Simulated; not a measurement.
Np78+, 15 electrons, occupied as [Ne] 3s2 3p3.

All-electron calculation, scalar-relativistic Kohn-Sham, PBE, spin-polarised, spherical densities, finite nucleus; open shells are filled with parallel spins first (spin-orbit coupling, left out, can overturn this in heavy ions); Fermi nuclear charge, rms radius 5.7436 fm. Program: a radial shooting solver on a logarithmic mesh with Libxc functionals.

Energy parts (hartree):
total: -20676.3433
kinetic: 25598.3718
electron-nucleus: -47655.7011
Hartree: 1599.7325
exchange-correlation: -218.7465

Orbitals (lengths in bohr, moments of r in powers of bohr; r(90%) holds 90 % of the orbital's charge):
| orbital | occ. | eigenvalue (hartree) | <r^4> | <r^2> | r(90%) |
|---|---|---|---|---|---|
| 1s up | 1 | -4644.126 | 1.846e-07 | 0.0002538 | 0.0249 |
| 1s down | 1 | -4643.558 | 1.846e-07 | 0.0002538 | 0.0249 |
| 2s up | 1 | -1080.956 | 0.00002402 | 0.003714 | 0.0872 |
| 2s down | 1 | -1080.548 | 0.00002397 | 0.003711 | 0.0871 |
| 2p up | 3 | -940.9922 | 0.00002163 | 0.003309 | 0.0849 |
| 2p down | 3 | -940.4187 | 0.00002159 | 0.003307 | 0.0849 |
| 3s up | 1 | -433.9723 | 0.0006649 | 0.02125 | 0.199 |
| 3s down | 1 | -432.1562 | 0.0006675 | 0.02128 | 0.199 |
| 3p up | 3 | -393.6785 | 0.0007334 | 0.02198 | 0.205 |
| 3p down | 0 | -391.8850 | 0.0007373 | 0.02202 | 0.205 |

The highest occupied level is 3p up at -10712.5 eV. The spin density at the nucleus is -408.9 e/bohr^3 (1s -607.7, 2s 102.4, 3s 96.4).

Run time: the run behind this needed 0.09 s on one thread (processor not recorded).
